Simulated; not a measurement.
All-electron atom: Ce4+ in [Kr] 4d9 4f1 5s2 5p6 (not the ground configuration).

Method: scalar-relativistic Kohn-Sham, r2SCAN, spin-polarised, spherical densities, finite nucleus; open shells are filled with parallel spins first (spin-orbit coupling, left out, can overturn this in heavy ions); meta-GGA in the generalised Kohn-Sham scheme; Fermi nuclear charge, rms radius 4.8771 fm; computed with a radial shooting solver on a logarithmic mesh with Libxc functionals.

Energy parts (hartree):
part                       energy
total                  -8854.4353
kinetic                 9385.1888
electron-nucleus      -21354.7047
Hartree                 3323.1009
exchange-correlation    -208.0203

Orbitals (lengths in bohr, moments of r in powers of bohr; <r^-3> diverges for s and p1/2; r(max) is where P^2 peaks):
orbital  occ.  eigenvalue (hartree)   r(max)      <r^2>  <r^-3>      <r>
1s up       1             -1484.094  0.01574  0.0008212       -  0.02458
1s down     1             -1484.093  0.01574  0.0008212       -  0.02458
2s up       1             -239.9354  0.08902    0.01306       -   0.1052
2s down     1             -239.9096  0.08902    0.01306       -   0.1052
2p up       3             -214.9662  0.07169    0.01042    7973  0.09237
2p down     3             -214.9466  0.07169    0.01042    7974  0.09237
3s up       1             -53.37337   0.2542    0.08836       -   0.2781
3s down     1             -53.35417   0.2542    0.08831       -   0.2780
3p up       3             -45.38844   0.2489    0.08848    1604   0.2763
3p down     3             -45.36633   0.2489    0.08842    1604   0.2762
3d up       5             -34.06433   0.2054    0.07571   218.9   0.2534
3d down     5             -34.03470   0.2054    0.07566   218.9   0.2534
4s up       1             -12.31789   0.5918     0.4537       -   0.6346
4s down     1             -12.21168   0.5915     0.4537       -   0.6345
4p up       3              -9.67976   0.6170     0.5098   347.1   0.6702
4p down     3              -9.57329   0.6167     0.5102   347.0   0.6704
4d up       5              -5.86469   0.6478     0.6225   39.71   0.7336
4d down     4              -5.76050   0.6477     0.6254   39.64   0.7350
4f up       1              -1.80723   0.6783      1.099   5.146   0.9426
4f down     0              -1.72317   0.6806      1.146   5.046   0.9596
5s up       1              -2.97432    1.339      2.367       -    1.456
5s down     1              -2.94074    1.346      2.402       -    1.466
5p up       3              -2.25600    1.481      2.969   59.73    1.628
5p down     3              -2.23223    1.491      3.012   58.15    1.640

The highest occupied level is 4f up at -49.177 eV. The electron density at the nucleus is 3.976e+05 e/bohr^3 (large components only). The density falls to 0.001 e/bohr^3 at r = 3.29 bohr. The spin density at the nucleus is 1.510 e/bohr^3 (1s -0.043, 2s -2.413, 3s -0.619, 4s -0.485, 5s 5.070). Summed over all electrons, <r^2> = 34.95 bohr^2, which gives a Langevin (diamagnetic) susceptibility term of -27.7 x 10^-6 cm^3/mol. Spin moment in Bohr magnetons: 2.

The run behind this took 0.27 s (wall time) on one thread (processor not recorded).
